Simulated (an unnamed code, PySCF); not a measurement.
C4H12OSSi, singlet, at a GFN2-xTB geometry, with bond 14-5 at 2.4 times its length. Base run: CASSCF(2,4)/STO-3G (PySCF).

Input for PySCF:
```python
from pyscf import gto, scf, mcscf
import numpy

mol = gto.M(
    atom='''
C    -1.762020   -1.376624    1.490492
O    -0.635262   -0.654249    1.081296
Si   -0.420474    0.177255   -0.307784
C    -1.597192    1.655806   -0.487898
C    -0.544776   -0.977080   -1.823605
S     1.575668    0.946618   -0.068831
C     2.449742   -0.545354    0.502252
H    -1.549023   -1.795703    2.473938
H    -1.977369   -2.186172    0.790006
H    -2.635400   -0.725088    1.556103
H    -2.614257    1.326811   -0.680589
H    -1.296770    2.298884   -1.307684
H    -1.606036    2.260163    0.414561
H     0.918062   -3.115965   -1.508290
H    -0.208674   -0.481993   -2.729186
H    -1.568283   -1.302641   -1.989756
H     3.439784   -0.229027    0.811895
H     1.910143   -0.973809    1.339002
H     2.524661   -1.257094   -0.313609
''',
    basis='sto-3g',
    charge=0,
    spin=0,
    verbose=3,
)

mf = scf.RHF(mol)
mf.kernel()
mc = mcscf.CASSCF(mf, 4, 2)
mc.fix_spin_(ss=0.0)
mc.kernel()
occ = numpy.linalg.eigvalsh(mc.fcisolver.make_rdm1(mc.ci, mc.ncas, mc.nelecas))[::-1]
ss = mc.fcisolver.spin_square(mc.ci, mc.ncas, mc.nelecas)[0]
print('natural occupations', occ.round(4), ' <S^2>', round(ss, 4))
```

Programs used: unnamed code, PySCF; a row that names a program was run with it.

Each row names what was changed in the base input (with any setting that the change needs).

```
change                                                ΔE vs base (kcal/mol)  natural occupations  <S^2> of the state
----------------------------------------------------  ---------------------  -------------------  ------------------
base                                                                  0.000  1.30 0.70 0.00 0.00                0.00
code = unnamed                                                         0.016                    -                   -
active space = 4 electrons, 5 orbitals                                    ?                    ?                0.00
code = unnamed; correction = SC-NEVPT2, all electrons                 -179.3                    -                   -
conv_tol = 1e-5                                                       0.003  1.30 0.70 0.00 0.00                0.00
correction = SC-NEVPT2                                               -179.3  1.30 0.70 0.00 0.00                0.00
active space = 8 electrons, 9 orbitals                                    ?                    ?                0.00
orbitals = fixed (CASCI)                                              13.80  1.34 0.66 0.00 0.00                0.00
state_average = 2 states                                              0.021                    -                   -
solver = newton                                                       0.000  1.30 0.70 0.00 0.00                0.00
active space = 6 electrons, 7 orbitals                                    ?                    ?                0.00
```

Question: Complete the blanks.

Answer: 
- active space = 4 electrons, 5 orbitals, ΔE vs base (kcal/mol): -9.78
- active space = 4 electrons, 5 orbitals, natural occupations: 1.98 1.31 0.69 0.02 0.00
- active space = 8 electrons, 9 orbitals, ΔE vs base (kcal/mol): -26.59
- active space = 8 electrons, 9 orbitals, natural occupations: 1.98 1.98 1.97 1.31 0.69 0.03 0.02 0.01 0.00
- active space = 6 electrons, 7 orbitals, ΔE vs base (kcal/mol): -20.49
- active space = 6 electrons, 7 orbitals, natural occupations: 1.98 1.97 1.30 0.70 0.03 0.02 0.00

Active orbitals are taken around the Fermi level unless the row says otherwise; CASSCF can end in different local minima, and two programs can end on different orbitals. State-averaged rows give the lowest state.

The unnamed code warned in this series: the state or the total is in doubt.
